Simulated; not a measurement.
Species: Lv. Configuration: [Rn] 5f14 6d10 7s2 7p4 (a chosen configuration; the ground configuration is not known). Calculated with a radial shooting solver on a logarithmic mesh with Libxc functionals: Dirac Kohn-Sham, RPBE, spin-unpolarised, spherical densities, finite nucleus; open shells fill j = l - 1/2 first; Fermi nuclear charge, rms radius 6.12 fm (estimated from 0.836 A^(1/3) + 0.57 fm).

Radial electron density D(r) = 4 pi r^2 rho(r):

| r (bohr) | D(r) (e/bohr) |
|---|---|
| 0.0009719 | 91.74 |
| 0.00115 | 106.4 |
| 0.001349 | 121.4 |
| 0.001583 | 137.3 |
| 0.001858 | 153.7 |
| 0.002198 | 170.9 |
| 0.002579 | 186.4 |
| 0.003027 | 200.2 |
| 0.003552 | 211.3 |
| 0.004202 | 219.0 |
| 0.004931 | 221.8 |
| 0.005787 | 219.6 |
| 0.006791 | 213.0 |
| 0.008033 | 202.5 |
| 0.009427 | 191.7 |
| 0.01106 | 183.3 |
| 0.01298 | 180.6 |
| 0.01536 | 186.2 |
| 0.01802 | 199.5 |
| 0.02115 | 216.7 |
| 0.02482 | 231.5 |
| 0.02936 | 236.6 |
| 0.03445 | 228.6 |
| 0.04043 | 212.4 |
| 0.04744 | 199.3 |
| 0.05612 | 201.4 |
| 0.06586 | 219.7 |
| 0.07729 | 239.3 |
| 0.0907 | 240.0 |
| 0.1073 | 214.0 |
| 0.1259 | 182.6 |
| 0.1478 | 171.5 |
| 0.1734 | 183.7 |
| 0.2051 | 191.7 |
| 0.2407 | 168.5 |
| 0.2825 | 124.2 |
| 0.3315 | 90.18 |
| 0.3921 | 81.18 |
| 0.4601 | 83.03 |
| 0.54 | 76.64 |
| 0.6337 | 60.89 |
| 0.7496 | 43.89 |
| 0.8797 | 32.48 |
| 1.032 | 24.86 |
| 1.211 | 18.99 |
| 1.433 | 13.78 |
| 1.682 | 9.682 |
| 1.973 | 6.468 |
| 2.316 | 4.108 |
| 2.74 | 2.429 |
| 3.215 | 1.418 |
| 3.773 | 0.7982 |
| 4.427 | 0.4271 |
| 5.237 | 0.2051 |
| 6.146 | 0.09270 |
| 7.212 | 0.03637 |
| 8.464 | 0.01144 |
| 10.01 | 0.002551 |
| 11.75 | 0.0004506 |

D(r) has 5 maxima, at r = 0.00497, 0.0287, 0.0844, 0.199, 0.456 bohr, and minima at 0.0128, 0.0506, 0.145, 0.389 bohr, inside which lie 2.33, 10.42, 30.32, 63.83 electrons.

Time and hardware: the run behind this took 0.31 s on one thread (processor not recorded).
